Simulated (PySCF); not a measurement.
Ga(F)2(Cl)(NH3) (ClF₂GaH₃N), SMILES N.[F][Ga]([F])[Cl] (of its parts, which are bonded in the computed structure), neutral, multiplicity 1. Atoms are numbered in the order given.

```xyz
8

Ga     0.1969     0.1916     0.0000
F      0.7692     0.9360     1.4865
F      0.7692     0.9360    -1.4865
Cl    -0.1126    -1.9357     0.0000
N     -1.7073     0.9686     0.0000
H     -2.4187     0.2364     0.0000
H     -1.8332     1.5508    -0.8300
H     -1.8332     1.5508     0.8300
```

Geometry: PBE0-D3(BJ)/def2-SVP. The structure was generated by enumeration; whether it is a known compound was not checked.

These are B3LYP/def2-TZVP (PySCF) values and carry that method's errors.

Atomic charges (e):

```json
[
 {"atom": "Ga1", "Mulliken": "0.77", "Löwdin": "-0.38", "IAO": "1.16", "meta-Löwdin": "1.05"},
 {"atom": "F2", "Mulliken": "-0.40", "Löwdin": "-0.14", "IAO": "-0.56", "meta-Löwdin": "-0.53"},
 {"atom": "F3", "Mulliken": "-0.40", "Löwdin": "-0.14", "IAO": "-0.56", "meta-Löwdin": "-0.53"},
 {"atom": "Cl4", "Mulliken": "-0.30", "Löwdin": "0.16", "IAO": "-0.35", "meta-Löwdin": "-0.33"},
 {"atom": "N5", "Mulliken": "-0.52", "Löwdin": "-0.07", "IAO": "-0.61", "meta-Löwdin": "-0.47"},
 {"atom": "H6", "Mulliken": "0.28", "Löwdin": "0.18", "IAO": "0.31", "meta-Löwdin": "0.27"},
 {"atom": "H7", "Mulliken": "0.29", "Löwdin": "0.19", "IAO": "0.31", "meta-Löwdin": "0.27"},
 {"atom": "H8", "Mulliken": "0.29", "Löwdin": "0.19", "IAO": "0.31", "meta-Löwdin": "0.27"}
]
```
